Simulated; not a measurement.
CH₇FOSi, singlet: a relaxation.

in.yaml

```yaml
crystal:
  periodic: [false, false, false]
  atoms:
    - {symbol: Si, position_ang: [-0.248165, 0.324896, -0.685124]}
    - {symbol: O, position_ang: [0.969543, 1.052753, 0.703609]}
    - {symbol: H, position_ang: [0.328374, -0.472318, -1.799953]}
    - {symbol: H, position_ang: [-1.593531, 0.944605, -0.712844]}
    - {symbol: C, position_ang: [-0.620455, -1.155422, 0.527159]}
    - {symbol: H, position_ang: [1.259348, 1.604989, 0.100714]}
    - {symbol: F, position_ang: [0.414472, 1.702791, -1.394410]}
    - {symbol: H, position_ang: [1.697320, 0.490957, 0.994713]}
    - {symbol: H, position_ang: [0.226691, -1.823402, 0.745961]}
    - {symbol: H, position_ang: [-1.367084, -1.798401, 0.029692]}
    - {symbol: H, position_ang: [-1.066412, -0.871446, 1.490384]}
basis:
  gaussian: {orbitals: def2-TZVP}
hamiltonian: {xc: pbe0, dispersion: d4}
relax: {f_tol: 0.005, max_steps: 200}
```

Run by:

```bash
dft run in.yaml --threads 4 --pin off --events-out ev --progress --plain --max-ram 9574MiB
```

What the program printed:

```
Functional definition: PBE0
  name "PBE0"
  cite "Adamo & Barone, J. Chem. Phys. 110, 6158 (1999) doi:10.1063/1.478522"
  cite "Perdew, Burke & Ernzerhof, Phys. Rev. Lett. 77, 3865 (1996) doi:10.1103/PhysRevLett.77.3865"
  parent pbe
  parameter a = 0.25
  parameter kappa = 0.804
  parameter beta = 0.06672455060314922
  exchange = (1 - a)*pbe_x(kappa = kappa, mu = beta*pi^2/3) + a*exact_x
  correlation = pbe_c(beta = beta)
1063 factors; their error is unknown
mean field evaluation 1: about -13777.5862 eV, gradient 7.0e1 eV
mean field evaluation 2: about -13772.7856 eV, gradient 8.5e1 eV
mean field evaluation 4: about -13786.3148 eV, gradient 3.6e0 eV
mean field evaluation 8: about -13786.3400 eV, gradient 6.0e-2 eV
mean field evaluation 16: about -13786.3800 eV, gradient 1.7e-5 eV
mean field -13786.38001976 eV, -506.6401209822 hartree, gradient 1.7e-5 eV, S^2 0.000000; 0 other end points of the search recorded, 0 dependent functions left out
the calculation of the forces begins
reference -13786.38004889 eV, -506.6401220527 hartree; 22, 22 occupied and 150, 150 virtual orbitals, 1063 factors
relax step   1: F+E_penalty+E_count = -13786.52641736 eV  Δ(F+E_penalty+E_count) = +0.000e0 eV  max|allowed force component| = 5.246e0 eV/Å  Δτ_max = 0.0000 Å  (27 SCF iters, accepted)
relax step   2: F+E_penalty+E_count = -13787.01890527 eV  Δ(F+E_penalty+E_count) = -4.925e-1 eV  max|allowed force component| = 6.350e-1 eV/Å  Δτ_max = 0.1098 Å  (29 SCF iters, accepted)
relax step   3: F+E_penalty+E_count = -13787.06499970 eV  Δ(F+E_penalty+E_count) = -4.609e-2 eV  max|allowed force component| = 1.162e0 eV/Å  Δτ_max = 0.1948 Å  (30 SCF iters, accepted)
relax step   4: F+E_penalty+E_count = -13787.13660932 eV  Δ(F+E_penalty+E_count) = -7.161e-2 eV  max|allowed force component| = 7.790e-1 eV/Å  Δτ_max = 0.0682 Å  (31 SCF iters, accepted)
relax step   5: F+E_penalty+E_count = -13787.24480289 eV  Δ(F+E_penalty+E_count) = -1.082e-1 eV  max|allowed force component| = 9.021e-1 eV/Å  Δτ_max = 0.1592 Å  (30 SCF iters, accepted)
relax step   6: F+E_penalty+E_count = -13787.44853590 eV  Δ(F+E_penalty+E_count) = -2.037e-1 eV  max|allowed force component| = 1.191e0 eV/Å  Δτ_max = 0.1906 Å  (30 SCF iters, accepted)
relax step   7: F+E_penalty+E_count = -13787.69258188 eV  Δ(F+E_penalty+E_count) = -2.440e-1 eV  max|allowed force component| = 1.255e0 eV/Å  Δτ_max = 0.1949 Å  (29 SCF iters, accepted)
relax step   8: F+E_penalty+E_count = -13787.90411127 eV  Δ(F+E_penalty+E_count) = -2.115e-1 eV  max|allowed force component| = 1.428e0 eV/Å  Δτ_max = 0.1949 Å  (28 SCF iters, accepted)
relax step   9: F+E_penalty+E_count = -13788.00918085 eV  Δ(F+E_penalty+E_count) = -1.051e-1 eV  max|allowed force component| = 5.778e-1 eV/Å  Δτ_max = 0.1997 Å  (29 SCF iters, accepted)
relax step  10: F+E_penalty+E_count = -13788.06488624 eV  Δ(F+E_penalty+E_count) = -5.571e-2 eV  max|allowed force component| = 5.520e-1 eV/Å  Δτ_max = 0.2000 Å  (29 SCF iters, accepted)
relax step  11: F+E_penalty+E_count = -13788.04677373 eV  Δ(F+E_penalty+E_count) = +1.811e-2 eV  max|allowed force component| = 1.786e0 eV/Å  Δτ_max = 0.1954 Å  (35 SCF iters, rejected (line search))
relax step  12: F+E_penalty+E_count = -13788.09027720 eV  Δ(F+E_penalty+E_count) = -2.539e-2 eV  max|allowed force component| = 7.203e-1 eV/Å  Δτ_max = 0.0959 Å  (29 SCF iters, accepted)
relax step  13: F+E_penalty+E_count = -13788.10937193 eV  Δ(F+E_penalty+E_count) = -1.909e-2 eV  max|allowed force component| = 4.328e-1 eV/Å  Δτ_max = 0.0998 Å  (29 SCF iters, accepted)
relax step  14: F+E_penalty+E_count = -13788.11799263 eV  Δ(F+E_penalty+E_count) = -8.621e-3 eV  max|allowed force component| = 7.845e-1 eV/Å  Δτ_max = 0.1443 Å  (29 SCF iters, accepted)
relax step  15: F+E_penalty+E_count = -13788.12334463 eV  Δ(F+E_penalty+E_count) = -5.352e-3 eV  max|allowed force component| = 2.202e-1 eV/Å  Δτ_max = 0.1236 Å  (29 SCF iters, accepted)
relax step  16: F+E_penalty+E_count = -13788.13355570 eV  Δ(F+E_penalty+E_count) = -1.021e-2 eV  max|allowed force component| = 1.364e-1 eV/Å  Δτ_max = 0.0846 Å  (30 SCF iters, accepted)
relax step  17: F+E_penalty+E_count = -13788.12997823 eV  Δ(F+E_penalty+E_count) = +3.577e-3 eV  max|allowed force component| = 7.080e-1 eV/Å  Δτ_max = 0.0911 Å  (29 SCF iters, rejected (line search))
relax step  18: F+E_penalty+E_count = -13788.13570875 eV  Δ(F+E_penalty+E_count) = -2.153e-3 eV  max|allowed force component| = 5.522e-2 eV/Å  Δτ_max = 0.0455 Å  (30 SCF iters, accepted)
relax step  19: F+E_penalty+E_count = -13788.13756814 eV  Δ(F+E_penalty+E_count) = -1.859e-3 eV  max|allowed force component| = 3.723e-2 eV/Å  Δτ_max = 0.1000 Å  (29 SCF iters, accepted)
relax step  20: F+E_penalty+E_count = -13788.13805632 eV  Δ(F+E_penalty+E_count) = -4.882e-4 eV  max|allowed force component| = 2.095e-2 eV/Å  Δτ_max = 0.0281 Å  (30 SCF iters, accepted)
relax step  21: F+E_penalty+E_count = -13788.11138716 eV  Δ(F+E_penalty+E_count) = +2.667e-2 eV  max|allowed force component| = 1.507e0 eV/Å  Δτ_max = 0.1916 Å  (29 SCF iters, rejected (line search))
relax step  22: F+E_penalty+E_count = -13788.13814374 eV  Δ(F+E_penalty+E_count) = -8.742e-5 eV  max|allowed force component| = 3.181e-2 eV/Å  Δτ_max = 0.0086 Å  (32 SCF iters, accepted)
relax step  23: F+E_penalty+E_count = -13788.13872414 eV  Δ(F+E_penalty+E_count) = -5.804e-4 eV  max|allowed force component| = 1.774e-1 eV/Å  Δτ_max = 0.0675 Å  (29 SCF iters, accepted)
relax step  24: F+E_penalty+E_count = -13788.13927983 eV  Δ(F+E_penalty+E_count) = -5.557e-4 eV  max|allowed force component| = 2.211e-1 eV/Å  Δτ_max = 0.0696 Å  (30 SCF iters, accepted)
relax step  25: F+E_penalty+E_count = -13788.14005468 eV  Δ(F+E_penalty+E_count) = -7.748e-4 eV  max|allowed force component| = 1.282e-1 eV/Å  Δτ_max = 0.0340 Å  (30 SCF iters, accepted)
relax step  26: F+E_penalty+E_count = -13788.14039538 eV  Δ(F+E_penalty+E_count) = -3.407e-4 eV  max|allowed force component| = 1.523e-1 eV/Å  Δτ_max = 0.0586 Å  (30 SCF iters, accepted)
relax step  27: F+E_penalty+E_count = -13788.14082283 eV  Δ(F+E_penalty+E_count) = -4.275e-4 eV  max|allowed force component| = 1.615e-1 eV/Å  Δτ_max = 0.0370 Å  (30 SCF iters, accepted)
relax step  28: F+E_penalty+E_count = -13788.14188484 eV  Δ(F+E_penalty+E_count) = -1.062e-3 eV  max|allowed force component| = 3.982e-2 eV/Å  Δτ_max = 0.0765 Å  (30 SCF iters, accepted)
relax step  29: F+E_penalty+E_count = -13788.14211470 eV  Δ(F+E_penalty+E_count) = -2.299e-4 eV  max|allowed force component| = 6.000e-2 eV/Å  Δτ_max = 0.0558 Å  (29 SCF iters, accepted)
relax step  30: F+E_penalty+E_count = -13788.13731130 eV  Δ(F+E_penalty+E_count) = +4.803e-3 eV  max|allowed force component| = 6.564e-1 eV/Å  Δτ_max = 0.1015 Å  (29 SCF iters, rejected (line search))
relax step  31: F+E_penalty+E_count = -13788.14296897 eV  Δ(F+E_penalty+E_count) = -8.543e-4 eV  max|allowed force component| = 2.492e-2 eV/Å  Δτ_max = 0.0507 Å  (30 SCF iters, accepted)
relax step  32: F+E_penalty+E_count = -13788.13972860 eV  Δ(F+E_penalty+E_count) = +3.240e-3 eV  max|allowed force component| = 5.336e-1 eV/Å  Δτ_max = 0.0977 Å  (29 SCF iters, rejected (line search))
relax step  33: F+E_penalty+E_count = -13788.14350022 eV  Δ(F+E_penalty+E_count) = -5.312e-4 eV  max|allowed force component| = 2.031e-2 eV/Å  Δτ_max = 0.0489 Å  (30 SCF iters, accepted)
relax step  34: F+E_penalty+E_count = -13788.14371732 eV  Δ(F+E_penalty+E_count) = -2.171e-4 eV  max|allowed force component| = 1.596e-1 eV/Å  Δτ_max = 0.0488 Å  (30 SCF iters, accepted)
relax step  35: F+E_penalty+E_count = -13788.14427162 eV  Δ(F+E_penalty+E_count) = -5.543e-4 eV  max|allowed force component| = 1.518e-1 eV/Å  Δτ_max = 0.0441 Å  (30 SCF iters, accepted)
relax step  36: F+E_penalty+E_count = -13788.14376874 eV  Δ(F+E_penalty+E_count) = +5.029e-4 eV  max|allowed force component| = 1.982e-1 eV/Å  Δτ_max = 0.1065 Å  (29 SCF iters, rejected (line search))
relax step  37: F+E_penalty+E_count = -13788.14521338 eV  Δ(F+E_penalty+E_count) = -9.418e-4 eV  max|allowed force component| = 5.076e-2 eV/Å  Δτ_max = 0.0525 Å  (29 SCF iters, accepted)
relax step  38: F+E_penalty+E_count = -13788.14603063 eV  Δ(F+E_penalty+E_count) = -8.173e-4 eV  max|allowed force component| = 2.136e-2 eV/Å  Δτ_max = 0.0563 Å  (30 SCF iters, accepted)
relax step  39: F+E_penalty+E_count = -13788.14480056 eV  Δ(F+E_penalty+E_count) = +1.230e-3 eV  max|allowed force component| = 3.425e-1 eV/Å  Δτ_max = 0.0811 Å  (30 SCF iters, rejected (line search))
relax step  40: F+E_penalty+E_count = -13788.14664662 eV  Δ(F+E_penalty+E_count) = -6.160e-4 eV  max|allowed force component| = 1.777e-2 eV/Å  Δτ_max = 0.0406 Å  (30 SCF iters, accepted)
relax step  41: F+E_penalty+E_count = -13788.14711655 eV  Δ(F+E_penalty+E_count) = -4.699e-4 eV  max|allowed force component| = 7.489e-2 eV/Å  Δτ_max = 0.0402 Å  (30 SCF iters, accepted)
relax step  42: F+E_penalty+E_count = -13788.14736691 eV  Δ(F+E_penalty+E_count) = -2.504e-4 eV  max|allowed force component| = 2.017e-1 eV/Å  Δτ_max = 0.0620 Å  (30 SCF iters, accepted)
relax step  43: F+E_penalty+E_count = -13788.14868075 eV  Δ(F+E_penalty+E_count) = -1.314e-3 eV  max|allowed force component| = 9.098e-2 eV/Å  Δτ_max = 0.0949 Å  (30 SCF iters, accepted)
relax step  44: F+E_penalty+E_count = -13788.14993714 eV  Δ(F+E_penalty+E_count) = -1.256e-3 eV  max|allowed force component| = 1.441e-2 eV/Å  Δτ_max = 0.0750 Å  (30 SCF iters, accepted)
relax step  45: F+E_penalty+E_count = -13788.12302983 eV  Δ(F+E_penalty+E_count) = +2.691e-2 eV  max|allowed force component| = 1.459e0 eV/Å  Δτ_max = 0.1838 Å  (29 SCF iters, rejected (line search))
relax step  46: F+E_penalty+E_count = -13788.15032563 eV  Δ(F+E_penalty+E_count) = -3.885e-4 eV  max|allowed force component| = 1.777e-2 eV/Å  Δτ_max = 0.0312 Å  (31 SCF iters, accepted)
relax step  47: F+E_penalty+E_count = -13788.15053432 eV  Δ(F+E_penalty+E_count) = -2.087e-4 eV  max|allowed force component| = 1.602e-1 eV/Å  Δτ_max = 0.0849 Å  (30 SCF iters, accepted)
relax step  48: F+E_penalty+E_count = -13788.15116632 eV  Δ(F+E_penalty+E_count) = -6.320e-4 eV  max|allowed force component| = 5.625e-2 eV/Å  Δτ_max = 0.0216 Å  (31 SCF iters, accepted)
relax step  49: F+E_penalty+E_count = -13788.15156026 eV  Δ(F+E_penalty+E_count) = -3.939e-4 eV  max|allowed force component| = 4.341e-2 eV/Å  Δτ_max = 0.0442 Å  (30 SCF iters, accepted)
relax step  50: F+E_penalty+E_count = -13788.15191103 eV  Δ(F+E_penalty+E_count) = -3.508e-4 eV  max|allowed force component| = 1.106e-1 eV/Å  Δτ_max = 0.0715 Å  (30 SCF iters, accepted)
relax step  51: F+E_penalty+E_count = -13788.15210636 eV  Δ(F+E_penalty+E_count) = -1.953e-4 eV  max|allowed force component| = 1.046e-1 eV/Å  Δτ_max = 0.0328 Å  (30 SCF iters, accepted)
relax step  52: F+E_penalty+E_count = -13788.15236665 eV  Δ(F+E_penalty+E_count) = -2.603e-4 eV  max|allowed force component| = 6.701e-2 eV/Å  Δτ_max = 0.0316 Å  (31 SCF iters, accepted)
relax step  53: F+E_penalty+E_count = -13788.15261708 eV  Δ(F+E_penalty+E_count) = -2.504e-4 eV  max|allowed force component| = 3.434e-2 eV/Å  Δτ_max = 0.0678 Å  (30 SCF iters, accepted)
relax step  54: F+E_penalty+E_count = -13788.15274518 eV  Δ(F+E_penalty+E_count) = -1.281e-4 eV  max|allowed force component| = 3.003e-2 eV/Å  Δτ_max = 0.0180 Å  (31 SCF iters, accepted)
relax step  55: F+E_penalty+E_count = -13788.15283802 eV  Δ(F+E_penalty+E_count) = -9.283e-5 eV  max|allowed force component| = 2.730e-2 eV/Å  Δτ_max = 0.0307 Å  (31 SCF iters, accepted)
relax step  56: F+E_penalty+E_count = -13788.15286788 eV  Δ(F+E_penalty+E_count) = -2.986e-5 eV  max|allowed force component| = 4.051e-2 eV/Å  Δτ_max = 0.0264 Å  (31 SCF iters, accepted)
relax step  57: F+E_penalty+E_count = -13788.15288451 eV  Δ(F+E_penalty+E_count) = -1.663e-5 eV  max|allowed force component| = 3.285e-2 eV/Å  Δτ_max = 0.0077 Å  (32 SCF iters, accepted)
relax step  58: F+E_penalty+E_count = -13788.15290178 eV  Δ(F+E_penalty+E_count) = -1.727e-5 eV  max|allowed force component| = 7.264e-3 eV/Å  Δτ_max = 0.0127 Å  (31 SCF iters, accepted)
relax step  59: F+E_penalty+E_count = -13788.15290434 eV  Δ(F+E_penalty+E_count) = -2.561e-6 eV  max|allowed force component| = 1.935e-3 eV/Å  Δτ_max = 0.0063 Å  (32 SCF iters, accepted)
Total energy: -13788.15293538 eV, -506.7052744296 hartree
Atom 0 at    -0.563348     0.056633    -1.080429 Å, force     0.000960     0.001414    -0.001427 eV/Å
Atom 1 at     1.342732     1.201287     1.528365 Å, force     0.000463     0.001130    -0.001697 eV/Å
Atom 2 at    -1.000910    -0.425682    -2.415159 Å, force     0.000260    -0.000315     0.000339 eV/Å
Atom 3 at    -1.387713     1.222394    -0.677507 Å, force     0.000467    -0.000339     0.000343 eV/Å
Atom 4 at    -0.570159    -1.285398     0.189827 Å, force     0.000508    -0.000286     0.000955 eV/Å
Atom 5 at     1.623841     1.178344     0.607985 Å, force     0.000099    -0.000849     0.000394 eV/Å
Atom 6 at     0.947162     0.601707    -1.279452 Å, force    -0.001935    -0.000804     0.000929 eV/Å
Atom 7 at     1.339452     2.129954     1.768761 Å, force    -0.000426    -0.000258     0.000989 eV/Å
Atom 8 at     0.051143    -2.127985    -0.121997 Å, force    -0.000242     0.000336    -0.000081 eV/Å
Atom 9 at    -1.589393    -1.652591     0.340509 Å, force     0.000173     0.000159    -0.000123 eV/Å
Atom 10 at    -0.192707    -0.898662     1.138998 Å, force    -0.000327    -0.000187    -0.000620 eV/Å
Dipole moment:    -0.166211     0.092662    -0.044216 e Å

[the SCF lines of later steps are left out]
```

The lines “mean field evaluation” count trial sets of orbitals through the whole run, from several starts and some on an approximate energy, so they need not fall steadily or lie above the final value.

The run took about 120 s on 4 CPU threads of an Arm Neoverse V1 (shared host).
